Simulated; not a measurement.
Total energies of AlCl2Me (CH3AlCl2) from the program at PBE0-D4/def2-TZVP, gas phase (1 Eh = 27.2114 eV = 2625.5 kJ/mol). The reference geometry is relaxed at PBE0-D4/def2-SVP.

Cartesian coordinates in Å:
```
Al -0.7712 -0.5619 0.0334
Cl -2.2518 -0.4906 -1.4530
Cl -1.0645 -1.9681 1.5640
C 0.7802 0.5866 -0.0195
H 1.5567 0.1341 -0.6589
H 1.2145 0.7288 0.9816
H 0.5360 1.5710 -0.4477
```

```tsv
state	geometry	energy (Eh)
charge 0 singlet	reference	-1202.48549
charge 1 doublet	reference	-1202.08464
charge 1 doublet	relaxed at PBE0-D4/def2-SVP	-1202.11141
free Al atom (doublet)	–	-242.24894
free Cl atom (doublet)	–	-459.99739
free C atom (triplet)	–	-37.80537
free H atom (doublet)	–	-0.50104
```

Question: Work out the vertical ionisation energy to the doublet.

Answer: E(charge 1 doublet) − E(charge 0 singlet) = -1202.08464 − (-1202.48549) = 0.40085 Eh = 10.91 eV. For comparison, −ε of the highest occupied level is 8.88 eV at this level, 2.03 eV less.

Question: How much does the charge 1 doublet relax, and what is the adiabatic ionisation energy?

Answer: Relaxation: -1202.08464 − (-1202.11141) = 0.02677 Eh = 0.73 eV. Adiabatic ionisation energy: 0.37408 Eh = 10.18 eV, without zero-point energy. 

Question: What is the binding energy per atom against free atoms?

Answer: Atoms: 1 × (-242.24894) + 2 × (-459.99739) + 1 × (-37.80537) + 3 × (-0.50104) = -1201.55221 Eh. Binding: -1201.55221 − (-1202.48549) = 0.93328 Eh = 25.40 eV, or 3.63 eV for each of 7 atoms (no zero-point energy, no counterpoise term).

Timing: 3 timed runs behind this (PBE0-D4/def2-TZVP single point; inputs of 7 atoms) took 1.7 to 2.9 s of wall time each, on 4 threads of Arm Neoverse V2. Launch command: `dft run in.yaml --threads 4 --pin off --events-out ev --progress --plain --max-ram 3916MiB`. The hosts were shared, and the program was a development build.
